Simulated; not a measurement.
`C[BH][GeH2][SiH3]` + `F[CH2][ZnH]` → `[CH3][Zn][CH2]F` + `[BH2][GeH2][SiH3]`  (formal exchange of groups at a C–B bond)

Computed with an electronic-structure code on PBE0-D4/def2-TZVP structures; ΔE is electronic, products minus reactants. CBS: MP2 limit from def2 TZ/QZ plus the TZ coupled-cluster correction, frozen cores. Functionals use def2-TZVPP. B3LYP here is the variant with VWN-RPA as its local correlation; programs differ in this. For Ge outer-core shells are correlated without core-valence functions, which leaves a few kJ/mol of doubt a bond. Scalar relativity is left out up to krypton. Each species was taken in one conformer, which may not be the lowest.

```tsv
level	ΔE (kcal/mol)	difference from CCSD(T)/CBS
PBE0-D4	6.9	2.2
B3LYP-D4	6.4	1.7
r2SCAN	6.3	1.6
PBE0	6.3	1.6
HF/def2-TZVPP	6.5	1.8
MP2/def2-TZVPP	4.2	-0.5
CCSD/def2-TZVPP	5.3	0.6
CCSD(T)/def2-TZVPP	5.1	0.4
SCS-MP2/def2-QZVPP	4.2	-0.5
HF/CBS(def2)	6.3	1.6
CCSD(T)/CBS	4.7	0
```

Largest T1 diagnostic among the species: 0.014.

The D4 term adds +0.9 kcal/mol with B3LYP and +0.5 kcal/mol with PBE0; it sums over pairs of atoms, weighted by their polarisabilities, and B3LYP, whose exchange is more repulsive, gets the larger term. In def2-TZVPP, CCSD(T) changes the Hartree–Fock value by −1.3 kcal/mol (the triples alone add −0.2 kcal/mol) and MP2 changes it by −2.2 kcal/mol.

CCSD(T)/CBS has its own doubt, a few kJ/mol and more with outer-core shells, so smaller differences from it don't rank the levels.

Wall times of runs on species here (6 to 13 atoms): PBE0-D4/def2-TZVPP single point (4 runs), 1.7 to 4.5 s each; PBE0-D4/def2-TZVP relaxation (4 runs), 12 to 32 s each; MP2/def2-QZVPP single point (2 runs), 30 to 36 s each; CCSD(T)/def2-TZVPP single point (2 runs), 86 s to 4.5 min each. They ran on 2 to 4 threads of various Arm Neoverse and Intel Xeon processors. The hosts were shared, so the times are rough. The program was a development build.
